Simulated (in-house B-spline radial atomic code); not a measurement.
How numerical settings move a run on Np IV (Np3+), [Rn] 5f4. Computed with an all-electron radial atomic-structure program (B-spline basis): Dirac-Kohn-Sham PBE0, spherical fractional occupations, Fermi nucleus of rms radius 5.74355 fm.

Command:
```bash
python run_scf.py task.json out
```
Settings of the sound reference run:
```
Z                93
electrons        90
configuration    [Rn] 5f4
hamiltonian      dirac
method           pbe0
spin_polarised   False
nucleus          fermi
rms_radius       5.743555
mass_number      237
atomic_mass      237.0482
speed_of_light   137.036
knot_spacing     0.22
spline_order     8
gauss_points     12
box_radius       16.22
max_iterations   70
damping          0.5
damped_steps     3
diis_vectors     10
tolerance        1e-08
start            Thomas-Fermi
```

Run time, properties included: 4.1 s on 1 thread of Intel(R) Xeon(R) Platinum 8259CL CPU @ 2.50GHz, on a shared host.

It converges in 10 iterations to -28856.539086 hartree, with 5f7/2 at -25.4225 eV. The other runs change the listed settings, some to values that make no sense; their results aren't properties of the atom or ion. Radii are in bohr (the nuclear one in fm), a minus after a letter asks for a j subshell, and «unchanged» means within 1e-8 hartree. The run stops when the residual is below 10 × tolerance × max(1, Z/10), or a noise floor if that is larger, and the energy moves by less than 1e-8 × √|E| hartree; so very loose and very tight tolerances often act alike.

| changed settings | outcome |
| --- | --- |
| diis_vectors = 1 | not converged after 70 iterations, last residual 9.2e-01, last energy +2.07e+01 hartree from the reference |
| max_iterations = 60, damped_steps = 30, tolerance = 1e-05, start = bare nucleus | converged in 14 iterations, energy +5.45e-07 hartree from the reference, 5f7/2 level +2.6e-03 eV |
| diis_vectors = 4 | converged in 10 iterations, energy unchanged, 5f7/2 level -8.6e-06 eV |
| max_iterations = 12 | converged in 10 iterations, energy unchanged |
| diis_vectors = 2 | converged in 16 iterations, energy unchanged, 5f7/2 level +1.1e-05 eV |
| max_iterations = 3 | not converged after 3 iterations, last residual 9.6e-02, last energy +2.74e-01 hartree from the reference |
| damping = 0.95 | converged in 11 iterations, energy unchanged, 5f7/2 level -3.6e-05 eV |
| method = hf, spin_polarised = True | stopped with error: spin polarisation is not served with the Dirac Hamiltonian |
| damping = 0 | converged in 12 iterations, energy unchanged, 5f7/2 level -5.7e-05 eV |
| electrons = 91, configuration = [Xe] 4f14 5d10 5f4 6s2 6p7, max_iterations = 50 | stopped with error: shell 6p holds at most 6 electrons |
| gauss_points = 5, first_knot = 1.08e-05, max_iterations = 100, damped_steps = 1, diis_vectors = 0 | converged in 18 iterations, energy +3.22e-06 hartree from the reference, 5f7/2 level -3.8e-05 eV |
| knot_spacing = 0.3, gauss_points = 5, max_iterations = 75, start = bare nucleus | converged in 12 iterations, energy +2.67e-04 hartree from the reference, 5f7/2 level -7.3e-05 eV |
| diis_vectors = 0 | converged in 18 iterations, energy unchanged, 5f7/2 level -4.4e-05 eV |
| electrons = 91, configuration = [Rn] 5f4 3f1, max_iterations = 50 | stopped with error: there is no 3f shell |

**Question.** What happens with damping = 0.2?

**Answer.** Converged in 11 iterations, energy unchanged, 5f7/2 level -4.6e-05 eV.

**Question.** What happens with max_iterations = 5?

**Answer.** Not converged after 5 iterations, last residual 1.4e-02, last energy +5.46e-03 hartree from the reference.

**Question.** What happens with max_iterations = 2?

**Answer.** Not converged after 2 iterations, last residual 3.8e-01, last energy +3.72e+00 hartree from the reference.

**Question.** What happens with first_knot = 0.0323, max_iterations = 8, diis_vectors = 0, tolerance = 1e-13?

**Answer.** Not converged after 8 iterations, last residual 1.1e-03, last energy +2.63e+02 hartree from the reference.
